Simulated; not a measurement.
A set of 12 reactions (redistribution), with CCSD(T)/CBS values in kJ/mol:

```
                                                                                      reaction      ΔE
                                    `C[O][Mg][CH3]` + `CO[SiH3]` → `[CH3][MgH]` + `CO[SiH2]OC`    15.5
                                           `FB(F)N[SiH3]` + `B[Se]C` → `FBN[SiH3]` + `C[Se]BF`    18.5
`C[Si@@H](O)O[Si@H](O)Cl` + `O[SiH2]N[SiH](O)O` → `O[SiH2]N[SiH](O)Cl` + `C[SiH](O)O[SiH](O)O`     5.3
                      `N[BH][GeH]([OH])[F]` + `N[SiH2]N` → `[NH2][GeH]([OH])[F]` + `NB[SiH2]N`    71.1
           `C[CH2][GaH][SeH]` + `[OH][Al]([F])[Cl]` → `C[CH2][GaH][Cl]` + `[OH][Al]([F])[SeH]`    28.2
                                                   `BB1C=C1` + `BN(C)C` → `CB1C=C1` + `BN(B)C`  -156.3
       `C[Si@@H](O)O[Si@H](O)Cl` + `C=[CH][GeH3]` → `C=C[Si@@H](O)O[Si@@H](C)O` + `[Cl][GeH3]`    28.1
                  `CC[N](C)[Hf]([F])([F])[F]` + `SBCl` → `[F][Hf]([F])([F])[SH]` + `CCN(C)BCl`   -88.7
                                           `FB(F)S` + `CS[SiH](O)O` → `CSB(F)F` + `O[SiH](O)S`    -2.3
                                                     `CNB(C)O` + `BCBCl` → `BCB(C)O` + `CNBCl`   -33.6
                             `OB[SiH2][SiH2]F` + `BO[SiH2]F` → `F[SiH2]O[SiH2]F` + `B[SiH2]BO`    23.8
                   `CO[SiH2]CF` + `O[SiH](O)[O][GeH3]` → `CO[SiH2]O[SiH](O)O` + `F[CH2][GeH3]`   -84.1
```

Program: an electronic-structure code. Geometries: PBE0-D4/def2-TZVP. ΔE: electronic, gas phase. CCSD(T)/CBS adds triple-zeta CCSD(T) − MP2 to the extrapolated MP2 energy (def2 sets, frozen cores). This one scheme is used for every species. DFT in def2-TZVPP. B3LYP here is the variant with VWN-RPA as its local correlation; programs differ in this. Elements past krypton have def2 core potentials. For Ga, Ge, Hf, Mg, Se outer-core shells are correlated without core-valence functions, which leaves a few kJ/mol of doubt a bond. Scalar relativity is left out up to krypton. Each species was taken in one conformer, which may not be the lowest.

Give the mean, mean absolute and largest difference (level minus CCSD(T)/CBS, kJ/mol) for: PBE-D4, B3LYP-D4, ωB97X-V, B2PLYP, PBE, r2SCAN, B3LYP, MP2/def2-TZVPP, CCSD/def2-TZVPP, HF/def2-QZVPP, MP2/def2-QZVPP, SCS-MP2/def2-QZVPP, HF/CBS(def2), CCSD/CBS(def2). (An estimate is asked.)

Computed: 
```json
{"level": "PBE-D4", "mean": "1.8", "mean absolute": "6.0", "largest": "16.6"}
{"level": "B3LYP-D4", "mean": "-0.2", "mean absolute": "3.2", "largest": "-7.9"}
{"level": "ωB97X-V", "mean": "-0.8", "mean absolute": "3.7", "largest": "-10.1"}
{"level": "B2PLYP", "mean": "-0.6", "mean absolute": "1.9", "largest": "-5.8"}
{"level": "PBE", "mean": "1.6", "mean absolute": "5.8", "largest": "15.4"}
{"level": "r2SCAN", "mean": "0.1", "mean absolute": "2.4", "largest": "8.0"}
{"level": "B3LYP", "mean": "-0.6", "mean absolute": "3.1", "largest": "-9.3"}
{"level": "MP2/def2-TZVPP", "mean": "-0.2", "mean absolute": "2.1", "largest": "-6.9"}
{"level": "CCSD/def2-TZVPP", "mean": "-1.1", "mean absolute": "2.5", "largest": "-7.9"}
{"level": "HF/def2-QZVPP", "mean": "-5.8", "mean absolute": "8.7", "largest": "-17.4"}
{"level": "MP2/def2-QZVPP", "mean": "-0.1", "mean absolute": "1.8", "largest": "-7.3"}
{"level": "SCS-MP2/def2-QZVPP", "mean": "-0.6", "mean absolute": "2.0", "largest": "-5.0"}
{"level": "HF/CBS(def2)", "mean": "-5.8", "mean absolute": "8.7", "largest": "-17.6"}
{"level": "CCSD/CBS(def2)", "mean": "-0.6", "mean absolute": "1.1", "largest": "-3.7"}
```

The largest T1 diagnostic in the set is 0.016, for `[F][Hf]([F])([F])[SH]` (customary mark 0.02).

CCSD(T)/CBS is a level of theory with its own doubt, and the functionals carry their triple-zeta basis error, so these figures describe this set and don't rank the functionals.

Wall-clock times of runs on species here (5 to 18 atoms): PBE-D4/def2-TZVPP single point (47 runs), 0.55 to 20 s each on 2 to 4 threads, plus one NVIDIA H100 GPU for 8 of the runs; B3LYP-D4/def2-TZVPP single point (47 runs), 0.7 to 20 s each on 2 to 4 threads, plus one NVIDIA H100 GPU for 8 of the runs; wB97X-V/def2-TZVPP single point (47 runs), 1.8 to 21 s each on 2 to 4 threads, plus one NVIDIA H100 GPU for 8 of the runs; MP2/def2-QZVPP single point (40 runs), 4 to 55 s each on 2 to 4 threads, plus one NVIDIA H100 GPU for 9 of the runs; PBE0-D4/def2-TZVP relaxation (47 runs), 2.3 s to 2.8 min each on 2 to 4 threads, plus one NVIDIA H100 GPU for 10 of the runs; PBE0-D4/def2-TZVP vibrational analysis (33 runs), 11 s to 5 min each on 2 to 4 threads, plus one NVIDIA H100 GPU for 2 of the runs. They ran on various AMD EPYC, Arm Neoverse and Intel Xeon processors (where recorded). Some hosts and some GPUs were shared, so the times are rough. The program was a development build.
